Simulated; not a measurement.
Computed with an electronic-structure code on PBE0-D4/def2-TZVP structures; ΔE is electronic, products minus reactants. CBS: MP2 limit from def2 TZ/QZ plus the TZ coupled-cluster correction, frozen cores. This one scheme is used for every species. Functionals use def2-TZVPP. One conformer a species, not always the lowest.

Reaction (formal exchange of groups at a B–N bond): `NBO` + `CC(C)CCl` → `OBCCl` + `CC(C)N`

```
         level  ΔE (eV)
    r2SCAN0-D4     1.44
       ωB97M-V     1.41
        revPBE     1.32
CCSD/CBS(def2)     1.42
```

Question: What does CCSD(T)/CBS give? (Estimate.)

Answer: The calculation gave: +1.42 eV. The listed levels differ from it by 0.02, -0.01, -0.10, 0.00 eV.

Largest T1 diagnostic among the species: 0.012.

At CCSD(T), def2-SVP lies +0.04 eV from the extrapolated value and def2-TZVPP +0.00 eV. From PBE to PBE0 (25 % exact exchange), in def2-TZVPP and without D4, ΔE moves by +0.04 eV.

CCSD(T)/CBS has its own doubt, a few kJ/mol and more with outer-core shells, so smaller differences from it don't rank the levels.

Wall-clock times of runs on species here: PBE0-D4/def2-TZVP vibrational analysis (4 runs), 62 s to 5 min each. They ran on 2 to 4 threads of Arm Neoverse V2 or Intel Xeon at 2.7 GHz (where recorded). Some shared hosts; development build.
